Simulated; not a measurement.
All-electron atom: the nobelium ion No27+ in [Xe] 4f14 5d7.

Method: non-relativistic Kohn-Sham, LDA (Slater exchange, Perdew-Wang correlation), spin-unpolarised, spherical densities, point nucleus; relativity is left out, which matters for an element this heavy; computed with a radial shooting solver on a logarithmic mesh with Libxc functionals.

Energy parts (hartree):
total: -32497.9540
kinetic: 32491.1307
electron-nucleus: -75078.0131
Hartree: 10562.8545
exchange-correlation: -473.9261

Orbitals (lengths in bohr, moments of r in powers of bohr; <r^-3> diverges for s and p1/2):
| orbital | occ. | eigenvalue (hartree) | <1/r> | <r> | <r^-3> |
|---|---|---|---|---|---|
| 1s | 2 | -4598.399 | 101.4 | 0.01482 | - |
| 2s | 2 | -836.5223 | 24.15 | 0.06178 | - |
| 2p | 6 | -813.1349 | 24.21 | 0.05202 | 38820 |
| 3s | 2 | -237.5803 | 9.607 | 0.1525 | - |
| 3p | 6 | -225.8643 | 9.581 | 0.1442 | 9004 |
| 3d | 10 | -203.9161 | 9.544 | 0.1244 | 1658 |
| 4s | 2 | -81.82706 | 4.465 | 0.3181 | - |
| 4p | 6 | -76.20877 | 4.399 | 0.3156 | 2477 |
| 4d | 10 | -65.67490 | 4.270 | 0.3076 | 426.6 |
| 4f | 14 | -50.97632 | 4.080 | 0.2866 | 117.3 |
| 5s | 2 | -36.32026 | 2.277 | 0.6057 | - |
| 5p | 6 | -33.85394 | 2.213 | 0.6173 | 761.5 |
| 5d | 7 | -29.36482 | 2.083 | 0.6414 | 123.0 |

The highest occupied level is 5d at -799.06 eV. Summed over all electrons, <r^2> = 10.32 bohr^2, which gives a Langevin (diamagnetic) susceptibility term of -8.17 x 10^-6 cm^3/mol. The electron density at the nucleus is 7.678e+05 e/bohr^3. Virial ratio -V/T = 2.00021.

Cost: the calculation behind this took 0.1 s of wall time on one thread (processor not recorded).
